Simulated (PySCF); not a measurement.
CH₂NO, charge -1, singlet, geometry from GFN2-xTB (a state made from the parent by changing its charge); CCSD/def2-SV(P) (PySCF).

A correct input:

The PySCF input:
```python
from pyscf import gto, scf, cc

mol = gto.Mole()
mol.atom = '''
    N     0.894618   -0.770007   -0.053852
    C    -0.274141   -0.220657    0.049682
    O    -0.643587    0.970864    0.008445
    H     1.606458   -0.039875   -0.194280
    H    -1.075245   -1.013047    0.205591
'''
mol.basis = 'def2-sv(p)'
mol.charge = -1
mol.spin = 0
mol.verbose = 4
mol.build()

mf = scf.RHF(mol)
mf.kernel()

mycc = cc.CCSD(mf)
mycc.kernel()
print('E(CCSD) = %.10f' % mycc.e_tot)
```

It converges to -168.67136 Eh.

Edit:
```diff
 mf = scf.RHF(mol)
-mf.kernel()
+mf.kernel
+print('E =', mf.e_tot)
```

Predict the outcome of the edited job.

mf.kernel was named but not called. The script prints E = 0, as no SCF has run by then; the correlated step runs the SCF itself and ends at -168.67136 Eh, so the printed SCF energy alone is wrong.

Edit:
```diff
 mol.spin = 0
+mol.max_memory = 4
 mol.build()
```

What does the program do after this edit?

max_memory was typed in GB, but PySCF reads MB. The program accepts it and gives the same energy as the correct input, -168.67136 Eh, so here the slip does no harm.

Edit:
```diff
 mf = scf.RHF(mol)
-mf.kernel()
```

What happens when this is run?

The SCF wasn't run ahead of the correlated step. The program accepts it and gives the same energy as the correct input, -168.67136 Eh, so here the slip does no harm.

Edit:
```diff
 mycc = cc.CCSD(mf)
+mycc.max_cycle = 3
 mycc.kernel()
```

What does the program do after this edit?

mycc.max_cycle is too small. The run doesn't converge: `CCSD not converged`.
